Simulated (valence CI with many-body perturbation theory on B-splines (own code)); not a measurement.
## Missing levels of Mc⁷⁵⁺

Level of theory: valence CI with perturbative core correlation (CI+MBPT): four valence electrons over a frozen Dirac-Fock core [Kr], a basis of 7 s, 7 p, 8 d, 6 f, 4 g, 1 h functions for each j, with the one-electron correlation potential Σ1 (screened to all orders), the two-electron term Σ2, the three-electron term Σ3, Breit, model QED; selected single and double excitations, second order for the rest, scaled by the run's own slope (own B-spline code, finite nucleus).

No measured spectrum was set against this ion. As an estimate, large intervals hold to a few tenths of a per cent, small ones and those within an open d or f shell to about a per cent. Excitations out of the core, of the other parity, are not computed and may begin above about 264 eV (a cautious bound); beyond it only levels of the ground parity were kept, without lifetimes. The start configuration was taken from a lighter ion of the sequence.

| Level | E (cm⁻¹) |
| --- | --- |
| (4d3/2^4) J=0 | 0 |
| (4d3/2^3 4d5/2) J=1 | 1404600 |
| (4d3/2^3 4d5/2) J=4 | 1476800 |
| (4d3/2^3 4d5/2) J=2 | ? |
| (4d3/2^3 4d5/2) J=3 | ? |
| (4d3/2^2 4d5/2^2) J=2 [a] | ? |
| (4d3/2^2 4d5/2^2) J=0 [a] | 2861800 |
| (4d3/2^2 4d5/2^2) J=4 [a] | 2881500 |
| (4d3/2^2 4d5/2^2) J=3 [a] | 2891700 |
| (4d3/2^2 4d5/2^2) J=5 | ? |
| (4d3/2^2 4d5/2^2) J=6 | 2931500 |
| (4d3/2^2 4d5/2^2) J=1 | 2947000 |
| (4d3/2^2 4d5/2^2) J=3 [b] | 2955800 |
| (4d3/2^2 4d5/2^2) J=4 [b] | ? |
| (4d3/2^2 4d5/2^2) J=2 [b] | ? |
| (4d3/2^2 4d5/2^2) J=2 [c] | 3049900 |
| (4d3/2^2 4d5/2^2) J=4 [c] | 3079200 |
| (4d3/2^2 4d5/2^2) J=2 [d] | 3161800 |
| (4d3/2^2 4d5/2^2) J=0 [b] | 3268500 |

Levels are named by their leading jj configuration (3d3/2^4 stands for four electrons in 3d with j = 3/2), which in mixed levels can hold well under half, so a name can repeat and another be missing. Letters in brackets count levels of one name in rising energy.

The levels stand in rising order. What does the calculation give for the missing energies?

(4d3/2^3 4d5/2) J=2 1502300; (4d3/2^3 4d5/2) J=3 1518000; (4d3/2^2 4d5/2^2) J=2 [a] 2855100; (4d3/2^2 4d5/2^2) J=5 2911700; (4d3/2^2 4d5/2^2) J=4 [b] 2967200; (4d3/2^2 4d5/2^2) J=2 [b] 2976800.

The calculation behind this took 38 s on one thread of Intel Xeon at 2.3 GHz. The host was shared with other jobs.
